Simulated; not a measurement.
The gradient vanishes at this geometry of FH3O2Si2.

```xyz
8

O      1.9397     0.5955    -0.0846
F     -2.2884    -1.4174    -0.3409
O     -1.8913     1.0964    -0.5075
Si    -1.2059    -0.2935     0.0728
Si     1.0600    -0.8180    -0.3576
H      2.4096     0.6536     0.7628
H     -1.3654     1.9047    -0.3839
H      1.3418    -1.7214     0.8388
```
Charge 0, spin multiplicity 1.

Task: Is this stationary point a minimum or a saddle point for PBE/def2-TZVP, restricted? Give the evidence from the Hessian.

Result: Minimum. Harmonic wavenumbers (cm⁻¹): 56, 105, 166, 194, 277, 356, 364, 389, 512, 702, 770, 779, 834, 894, 904, 2008, 3732, 3737. Another start of this set ends 73.2 kcal/mol lower at this level (F[SiH]1O[SiH2]O1; Cs).
